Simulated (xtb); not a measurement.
xtb input (GFN1-xTB):

```bash
xtb mol.xyz --gfn 1 --sp --chrg 0 --uhf 0
```
mol.xyz:
```
2

Si    -0.00000000    -0.00000000    -1.03359826
S      0.00000000     0.00000000     0.90439848
```

End of the output:

```
         :::::::::::::::::::::::::::::::::::::::::::::::::::::
         ::                     SUMMARY                     ::
         :::::::::::::::::::::::::::::::::::::::::::::::::::::
         :: total energy              -5.525237066776 Eh    ::
         :: gradient norm              0.020917860624 Eh/a0 ::
         :: HOMO-LUMO gap              3.311232109566 eV    ::
         ::.................................................::
         :: SCC energy                -5.564120429563 Eh    ::
         :: -> electrostatic           0.013110637801 Eh    ::
         :: repulsion energy           0.039379783852 Eh    ::
         :: dispersion energy         -0.000496421066 Eh    ::
         :: halogen bond corr.         0.000000000000 Eh    ::
         :: add. restraining           0.000000000000 Eh    ::
         :: total charge              -0.000000000000 e     ::
         :::::::::::::::::::::::::::::::::::::::::::::::::::::

           -------------------------------------------------
          |                Property Printout                |
           -------------------------------------------------

    * Orbital Energies and Occupations

         #    Occupation            Energy/Eh            Energy/eV
      -------------------------------------------------------------
         1        2.0000           -0.7882359             -21.4490
         2        2.0000           -0.5149821             -14.0134
         3        2.0000           -0.3914164             -10.6510
         4        2.0000           -0.3914164             -10.6510
         5        2.0000           -0.3633357              -9.8869 (HOMO)
         6                         -0.2416502              -6.5756 (LUMO)
         7                         -0.2416502              -6.5756
         8                         -0.1211075              -3.2955
         9                         -0.0607578              -1.6533
        10                         -0.0607578              -1.6533
        11                          0.0119918               0.3263
        12                          0.0119918               0.3263
        13                          0.0466965               1.2707
        14                          0.0466965               1.2707
        15                          0.0528351               1.4377
        16                          0.2085478               5.6749
       ...                                ...                  ...
        18                          1.1642779              31.6816
      -------------------------------------------------------------
                  HL-Gap            0.1216855 Eh            3.3112 eV
             Fermi-level           -0.3024929 Eh           -8.2313 eV

  Mulliken/CM5 charges         n(s)   n(p)   n(d)
Note: The following floating-point exceptions are signalling: IEEE_DENORMAL
normal termination of xtb
     1Si    0.28013  0.23918   1.813  1.451  0.456
     2S    -0.28013 -0.23918   1.869  4.423 -0.011

Wiberg/Mayer (AO) data.
largest (>0.10) Wiberg bond orders for each atom

 ---------------------------------------------------------------------------
     #   Z sym  total        # sym  WBO       # sym  WBO       # sym  WBO
 ---------------------------------------------------------------------------
     1  14 Si   2.498 --     2 S    2.498
     2  16 S    2.498 --     1 Si   2.498
 ---------------------------------------------------------------------------

Topologies differ in total number of bonds
Writing topology from bond orders to xtbtopo.mol

 dipole moment from electron density (au)
     X       Y       Z
   0.0000   0.0000  -1.7736  total (Debye):    4.508

           -------------------------------------------------
          | TOTAL ENERGY               -5.525237066776 Eh   |
          | GRADIENT NORM               0.020917860624 Eh/α |
          | HOMO-LUMO GAP               3.311232109566 eV   |
           -------------------------------------------------

------------------------------------------------------------------------
------------------------------------------------------------------------
 total:
 SCF:
```
